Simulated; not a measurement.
Tl59+, 22 electrons, occupied as [Ar] 3d4.

Calculated with a radial shooting solver on a logarithmic mesh with Libxc functionals: scalar-relativistic Kohn-Sham, PBEsol, spin-polarised, spherical densities, finite nucleus; open shells are filled with parallel spins first (spin-orbit coupling, left out, can overturn this in heavy ions); Fermi nuclear charge, rms radius 5.4759 fm.

Energy parts (eV):
total: -457272.83
kinetic: 524831.24
electron-nucleus: -1035160.51
Hartree: 59057.18
exchange-correlation: -6000.74

Orbitals (lengths in bohr, moments of r in powers of bohr; <r^-3> diverges for s and p1/2; r(90%) holds 90 % of the orbital's charge):
orbital  occ.  eigenvalue (eV)  <r^-3>      <r>  r(90%)       <r^4>
1s up       1        -89709.66       -  0.01632  0.0299   3.759e-07
1s down     1        -89709.22       -  0.01632  0.0299   3.759e-07
2s up       1        -19305.37       -  0.06843   0.106  0.00005305
2s down     1        -19282.38       -  0.06837   0.106  0.00005289
2p up       3        -17195.18   28430  0.06195   0.101  0.00004326
2p down     3        -17176.40   28490  0.06188   0.101  0.00004308
3s up       1        -7285.181       -   0.1695   0.247    0.001585
3s down     1        -7258.921       -   0.1697   0.247    0.001595
3p up       3        -6669.953    7436   0.1689   0.251    0.001659
3p down     3        -6643.629    7387   0.1692   0.251    0.001672
3d up       4        -6119.464   930.5   0.1505   0.230    0.001146
3d down     0        -6086.040   927.2   0.1509   0.231    0.001160
4s up       0        -3748.082       -   0.3242   0.457     0.01924
4s down     0        -3738.728       -   0.3248   0.458     0.01938
4p up       0        -3504.716    2815   0.3303   0.470     0.02131
4p down     0        -3495.497    2799   0.3309   0.471     0.02148

The highest occupied level is 3d up at -6119.5 eV. The electron density at the nucleus is 2.705e+06 e/bohr^3 (large components only). The density falls to 0.001 e/bohr^3 at r = 0.55 bohr. Spin moment in Bohr magnetons: 4.

Run on one thread of a shared host, so times are rough (Arm Neoverse V2): 0.12 s of CPU time, 0.12 s wall, 13 iterations on 2189 mesh points.
